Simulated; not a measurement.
Reactions of `CC=C(F)CF`.

Calculated with an electronic-structure code (gas phase, PBE0-D4/def2-TZVP geometries, no zero-point term in ΔE). CCSD(T)/CBS is the MP2 limit (def2-TZVPP, def2-QZVPP) plus CCSD(T) − MP2 in def2-TZVPP, frozen cores. This one scheme is used for every species. Double bonds are as drawn, so ΔE can hold a change between cis and trans. For Ga outer-core shells are correlated without core-valence functions, which leaves a few kJ/mol of doubt a bond. Scalar relativity is left out up to krypton. One conformer a species, not always the lowest.

Task: Order these by ΔE at CCSD(T)/CBS, lowest first. (Best estimate.)
A. `C/C=C(\F)CF` + SiH₄ → `C/C=C(\F)[SiH3]` + fluoromethane
B. `C/C=C(\F)CF` + CH₃OH → `C/C=C(\F)OC` + fluoromethane
C. `C/C=C(\F)CF` + `[NH2][GaH][OH]` → `[CH3][Ga]([NH2])[OH]` + `C=C(F)CF`
D. `C/C=C(\F)CF` + `[SiH3]SS` → `CSS[SiH3]` + `C=C(F)CF`

Result: C (-0.33 eV), A (-0.17 eV), D (+0.04 eV), B (+0.20 eV).

Largest T1 diagnostic: 0.014, for `[NH2][GaH][OH]`.

Wall-clock times of runs on species here: PBE0-D4/def2-TZVP vibrational analysis (10 runs), 7.5 s to 4.8 min each. They ran on 2 to 4 threads of Arm Neoverse V1 or Intel Xeon Platinum 8581C (where recorded). Some shared hosts; development build.
